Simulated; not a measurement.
## Nudged elastic band run: CH₇BrSSi

Input file:

```yaml
crystal:
  periodic: [false, false, false]
  atoms:
    - { symbol: Si, position_ang: [-0.862083, -0.468906, -0.076825] }
    - { symbol: S, position_ang: [0.911511, -1.706714, 0.18324] }
    - { symbol: H, position_ang: [-1.948093, -1.293089, -0.685626] }
    - { symbol: H, position_ang: [-1.312327, 0.003672, 1.264933] }
    - { symbol: C, position_ang: [-0.340849, 0.935947, -1.189483] }
    - { symbol: H, position_ang: [1.783618, 0.014847, 1.436125] }
    - { symbol: Br, position_ang: [2.069477, 1.265871, 2.111605] }
    - { symbol: H, position_ang: [0.4112, -2.437144, 1.204272] }
    - { symbol: H, position_ang: [-1.200908, 1.590588, -1.399954] }
    - { symbol: H, position_ang: [0.441444, 1.536687, -0.700372] }
    - { symbol: H, position_ang: [0.04701, 0.558241, -2.147816] }
basis:
  gaussian: { orbitals: def2-SVP }
hamiltonian:
  xc: pbe0
  dispersion: d4
neb:
  order_check: false
  images: 6
  f_tol: 0.03
  max_iterations: 60
  climbing: false
  final_atoms:
    - { symbol: Si, position_ang: [-0.98039752, 0.5366781, 0.58907741] }
    - { symbol: S, position_ang: [1.93497125, -2.09244799, -0.18012877] }
    - { symbol: H, position_ang: [-1.36774957, -0.89870555, 0.69885729] }
    - { symbol: H, position_ang: [-2.1376057, 1.3893051, 0.98468025] }
    - { symbol: C, position_ang: [-0.32952762, 0.96877699, -1.10148857] }
    - { symbol: H, position_ang: [1.9634215, -1.19027341, 0.82652067] }
    - { symbol: Br, position_ang: [0.60856686, 0.90020791, 2.13749382] }
    - { symbol: H, position_ang: [0.9150981, -2.76703013, 0.39013951] }
    - { symbol: H, position_ang: [-1.13262194, 0.85600291, -1.84777902] }
    - { symbol: H, position_ang: [0.03118445, 2.00761498, -1.12988406] }
    - { symbol: H, position_ang: [0.49466019, 0.2898711, -1.36738953] }
  initial_path:
    images:
      - { positions_ang: [[-0.862083, -0.468906, -0.076825], [0.911511, -1.706714, 0.18324], [-1.948093, -1.293089, -0.685626], [-1.312327, 0.003672, 1.264933], [-0.340849, 0.935947, -1.189483], [1.783618, 0.014847, 1.436125], [2.069477, 1.265871, 2.111605], [0.4112, -2.437144, 1.204272], [-1.200908, 1.590588, -1.399954], [0.441444, 1.536687, -0.700372], [0.04701, 0.558241, -2.147816]] }
      - { positions_ang: [[-0.82076185, -0.36993563, -0.00011054], [0.94663947, -1.77280441, 0.205103], [-1.83963499, -1.23848422, -0.64181524], [-1.34293345, -0.00845296, 1.32202808], [-0.32538454, 0.98156142, -1.19113112], [1.81257656, -0.16988378, 1.35015032], [1.80243456, 1.22241397, 2.00215872], [0.46884025, -2.42542422, 1.26923622], [-1.19552921, 1.61026684, -1.41115938], [0.4575179, 1.61320993, -0.77264754], [0.0362353, 0.55753306, -2.13171354]] }
      - { positions_ang: [[-0.7794407, -0.27096526, 0.07660392], [0.98176795, -1.83889481, 0.226966], [-1.73117697, -1.18387944, -0.59800449], [-1.37353989, -0.02057793, 1.37912317], [-0.30992008, 1.02717584, -1.19277924], [1.84153511, -0.35461455, 1.26417564], [1.53539211, 1.17895695, 1.89271244], [0.5264805, -2.41370445, 1.33420045], [-1.19015043, 1.62994567, -1.42236475], [0.47359179, 1.68973286, -0.84492307], [0.0254606, 0.55682513, -2.11561108]] }
      - { positions_ang: [[-0.73811955, -0.17199488, 0.15331838], [1.01689642, -1.90498522, 0.248829], [-1.62271896, -1.12927466, -0.55419373], [-1.40414634, -0.03270289, 1.43621825], [-0.29445562, 1.07279025, -1.19442736], [1.87049367, -0.53934533, 1.17820097], [1.26834967, 1.13549992, 1.78326616], [0.58412075, -2.40198467, 1.39916467], [-1.18477164, 1.64962451, -1.43357013], [0.48966569, 1.76625579, -0.91719861], [0.0146859, 0.55611719, -2.09950862]] }
      - { positions_ang: [[-0.75502162, -0.02834001, 0.2484473], [1.16310503, -1.96009008, 0.19691917], [-1.53981276, -1.07293417, -0.3564104], [-1.52204329, 0.1652447, 1.39618215], [-0.29283828, 1.07748025, -1.18185672], [1.89617989, -0.71150539, 1.09111463], [1.05964822, 1.08326234, 1.78696457], [0.65610619, -2.44911126, 1.28286003], [-1.17501649, 1.54468378, -1.49754513], [0.43105718, 1.83353121, -0.97855747], [0.07863593, 0.51777864, -1.98801912]] }
      - { positions_ang: [[-0.83014692, 0.15999936, 0.36199067], [1.42039377, -2.00420938, 0.07123653], [-1.48245836, -1.01485797, -0.0046545], [-1.72723076, 0.57326483, 1.25901485], [-0.30506806, 1.04124583, -1.15506734], [1.91859376, -0.87109473, 1.00291664], [0.90928777, 1.0222442, 1.90380765], [0.74243683, -2.55508422, 0.98528652], [-1.16088497, 1.31512349, -1.61428976], [0.29776627, 1.89155913, -1.02899967], [0.21731068, 0.44180946, -1.78114259]] }
      - { positions_ang: [[-0.90527222, 0.34833873, 0.47553404], [1.67768251, -2.04832869, -0.05444612], [-1.42510397, -0.95678176, 0.34710139], [-1.93241823, 0.98128497, 1.12184755], [-0.31729784, 1.00501141, -1.12827796], [1.94100763, -1.03068407, 0.91471865], [0.75892731, 0.96122605, 2.02065074], [0.82876747, -2.66105718, 0.68771302], [-1.14675345, 1.0855632, -1.73103439], [0.16447536, 1.94958706, -1.07944187], [0.35598544, 0.36584028, -1.57426606]] }
      - { positions_ang: [[-0.98039752, 0.5366781, 0.58907741], [1.93497125, -2.09244799, -0.18012877], [-1.36774957, -0.89870555, 0.69885729], [-2.1376057, 1.3893051, 0.98468025], [-0.32952762, 0.96877699, -1.10148857], [1.9634215, -1.19027341, 0.82652067], [0.60856686, 0.90020791, 2.13749382], [0.9150981, -2.76703013, 0.39013951], [-1.13262194, 0.85600291, -1.84777902], [0.03118445, 2.00761498, -1.12988406], [0.49466019, 0.2898711, -1.36738953]] }
```

Run as:

```bash
$ dft run input.yaml --threads 2 --pin off --max-ram 3072MiB --backend cpu --events-out ev --progress --plain --runs-dir out
```

Output, in part (warnings, iteration lines, the closing report on the highest movable image, with atoms numbered from 0):

```
NEB end point (image 0): max|allowed force component| = 1.245e-2 eV/Å (the criterion of neb.relax_end_points is 1.000e-2)
NEB end point (image 7): max|allowed force component| = 4.689e-3 eV/Å (the criterion of neb.relax_end_points is 1.000e-2)
NEB iter   1: max|band force component| = 4.076e0 eV/Å  barrier→ = 2.1654 eV  barrier← = 2.4289 eV  Δτ_max = 0.2000 Å  (195 SCF iters)
NEB iter   2: max|band force component| = 1.417e0 eV/Å  barrier→ = 1.2266 eV  barrier← = 1.4901 eV  Δτ_max = 0.1999 Å  (165 SCF iters)
NEB iter   3: max|band force component| = 4.079e0 eV/Å  barrier→ = 1.3167 eV  barrier← = 1.5801 eV  Δτ_max = 0.1001 Å  (163 SCF iters)
NEB iter   4: max|band force component| = 6.128e-1 eV/Å  barrier→ = 1.2563 eV  barrier← = 1.5197 eV  Δτ_max = 0.1673 Å  (158 SCF iters)
NEB iter   5: max|band force component| = 4.500e-1 eV/Å  barrier→ = 1.1888 eV  barrier← = 1.4523 eV  Δτ_max = 0.1124 Å  (157 SCF iters)
NEB iter   6: max|band force component| = 1.856e-1 eV/Å  barrier→ = 1.1735 eV  barrier← = 1.4369 eV  Δτ_max = 0.1185 Å  (155 SCF iters)
NEB iter   7: max|band force component| = 4.795e-1 eV/Å  barrier→ = 1.1713 eV  barrier← = 1.4348 eV  Δτ_max = 0.0601 Å  (157 SCF iters)
NEB iter   8: max|band force component| = 1.114e-1 eV/Å  barrier→ = 1.1474 eV  barrier← = 1.4109 eV  Δτ_max = 0.0187 Å  (146 SCF iters)
NEB iter   9: max|band force component| = 5.452e-2 eV/Å  barrier→ = 1.1464 eV  barrier← = 1.4098 eV  Δτ_max = 0.0679 Å  (144 SCF iters)
NEB iter  10: max|band force component| = 1.592e-1 eV/Å  barrier→ = 1.1283 eV  barrier← = 1.3918 eV  Δτ_max = 0.0344 Å  (150 SCF iters)
NEB iter  11: max|band force component| = 8.563e-2 eV/Å  barrier→ = 1.1147 eV  barrier← = 1.3782 eV  Δτ_max = 0.0257 Å  (152 SCF iters)
NEB iter  12: max|band force component| = 5.367e-2 eV/Å  barrier→ = 1.1117 eV  barrier← = 1.3752 eV  Δτ_max = 0.0344 Å  (154 SCF iters)
NEB iter  13: max|band force component| = 5.271e-2 eV/Å  barrier→ = 1.1239 eV  barrier← = 1.3874 eV  Δτ_max = 0.0171 Å  (147 SCF iters)
NEB iter  14: max|band force component| = 2.889e-2 eV/Å  barrier→ = 1.1269 eV  barrier← = 1.3904 eV  Δτ_max = 0.0000 Å  (294 SCF iters)
Total energy: -89878.97817714 eV, -3302.9915258504 hartree
Atom 0 at    -0.675741    -0.015821     0.286181 Å, force     0.023350     0.179844     0.100663 eV/Å
Atom 1 at     1.164427    -1.838528     0.175620 Å, force     0.140750    -0.098683     0.013238 eV/Å
Atom 2 at    -1.501090    -1.165390    -0.253627 Å, force     0.152930     0.007347     0.118130 eV/Å
Atom 3 at    -1.575075     0.479352     1.361833 Å, force    -0.146185     0.114492    -0.028010 eV/Å
Atom 4 at    -0.310585     1.086230    -1.175539 Å, force    -0.023264     0.025916    -0.004654 eV/Å
Atom 5 at     1.827826    -0.910324     0.981444 Å, force     0.045683    -0.242326    -0.131483 eV/Å
Atom 6 at     1.182371     0.935637     1.813943 Å, force    -0.213764    -0.008686    -0.034689 eV/Å
Atom 7 at     0.635263    -2.482598     1.240294 Å, force     0.039391    -0.014432    -0.012501 eV/Å
Atom 8 at    -1.265257     1.344485    -1.661648 Å, force    -0.006465     0.004108    -0.019165 eV/Å
Atom 9 at     0.202323     2.000148    -0.851318 Å, force    -0.006774     0.038457    -0.035794 eV/Å
Atom 10 at     0.315538     0.566809    -1.917085 Å, force    -0.005653    -0.006036     0.034265 eV/Å
Dipole moment:    -0.107190    -0.512777    -0.331084 e Å
```

It converged. No image climbed, so the highest image needn't sit at the top of the path. The orbitals stay closed-shell, which can raise the energy where a bond breaks towards radicals; this wasn't checked here.

Final band (atoms are numbered from 1 in the order of the input):

| image | path coordinate (Å) | energy (eV) | Si1–S2 (Å) | H6–Br7 (Å) | Si1–Br7 (Å) |
| --- | --- | --- | --- | --- | --- |
| 0 | 0.00 | 0.00 | 2.18 | 1.45 | 4.05 |
| 1 | 0.74 | 0.08 | 2.19 | 1.47 | 3.65 |
| 2 | 1.48 | 0.75 | 2.30 | 1.61 | 3.06 |
| 3 | 2.21 | 1.13 | 2.59 | 2.13 | 2.59 |
| 4 | 2.95 | 0.41 | 3.15 | 2.33 | 2.33 |
| 5 | 3.69 | -0.15 | 3.66 | 2.59 | 2.26 |
| 6 | 4.42 | -0.25 | 3.90 | 2.83 | 2.25 |
| 7 | 5.16 | -0.26 | 4.00 | 2.82 | 2.25 |

Run time: 3.6 min on 2 threads of Intel(R) Xeon(R) Platinum 8488C (Sapphire Rapids) (shared host), peak memory 0.34 GiB.
